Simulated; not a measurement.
Reactions of F₃H₄NSi₂ (`F[SiH2]N[SiH](F)F`).

Computed with an electronic-structure code on PBE0-D4/def2-TZVP structures; ΔE is electronic, products minus reactants. CCSD(T)/CBS is the MP2 limit (def2-TZVPP, def2-QZVPP) plus CCSD(T) − MP2 in def2-TZVPP, frozen cores. This one scheme is used for every species, atoms too. DFT in def2-TZVPP. No spin–orbit coupling; open shells (•) take unrestricted orbitals. Spin–orbit coupling would lower the free atoms: a little for F, Si. One conformer a species, not always the lowest.

```json
{"reaction": "`F[SiH2]N[SiH](F)F` → 3 F• + 4 H• + N• + 2 Si•", "PBE0-D4 (kJ/mol)": "3830", "CCSD(T)/CBS(def2) (kJ/mol)": "3920"}
{"reaction": "`F[SiH2]N[SiH](F)F` + `BO` → `BO[SiH2]F` + `N[SiH](F)F`", "PBE0-D4 (kJ/mol)": "-21", "CCSD(T)/CBS(def2) (kJ/mol)": "-26"}
{"reaction": "`F[SiH2]N[SiH](F)F` + CH₃NH₂ → `CN[SiH2]F` + `N[SiH](F)F`", "PBE0-D4 (kJ/mol)": "0", "CCSD(T)/CBS(def2) (kJ/mol)": "2"}
{"reaction": "`F[SiH2]N[SiH](F)F` + `CO[SiH](F)S` → `CO[SiH](F)S[SiH2]F` + `N[SiH](F)F`", "PBE0-D4 (kJ/mol)": "-4", "CCSD(T)/CBS(def2) (kJ/mol)": "4"}
{"reaction": "`F[SiH2]N[SiH](F)F` + `[SiH3]S` → `F[SiH2][SiH2]S` + `N[SiH](F)F`", "PBE0-D4 (kJ/mol)": "70", "CCSD(T)/CBS(def2) (kJ/mol)": "85"}
{"reaction": "`F[SiH2]N[SiH](F)F` → `[NH][SiH](F)F`• + `F[SiH2]`•", "PBE0-D4 (kJ/mol)": "506", "CCSD(T)/CBS(def2) (kJ/mol)": "532"}
{"reaction": "`F[SiH2]N[SiH](F)F` + `C=C` → `C=C[SiH](F)N[SiH2]F` + H–F", "PBE0-D4 (kJ/mol)": "137", "CCSD(T)/CBS(def2) (kJ/mol)": "145"}
{"reaction": "`F[SiH2]N[SiH](F)F` + H₂O → `O[SiH](F)N[SiH2]F` + H–F", "PBE0-D4 (kJ/mol)": "40", "CCSD(T)/CBS(def2) (kJ/mol)": "42"}
```

Largest T1 diagnostic: 0.014, for `F[SiH2]`•.

Wall times of runs on species here (2 to 14 atoms): PBE0-D4/def2-TZVPP single point (17 runs), 0.15 to 5.5 s each on 2 to 4 threads, plus one NVIDIA H100 GPU for 3 of the runs; PBE0-D4/def2-TZVP vibrational analysis (14 runs), 0.8 s to 3.2 min each on 2 to 4 threads. They ran on various AMD EPYC, Arm Neoverse and Intel Xeon processors (where recorded). Some hosts and some GPUs were shared with other jobs. The program was a development build.
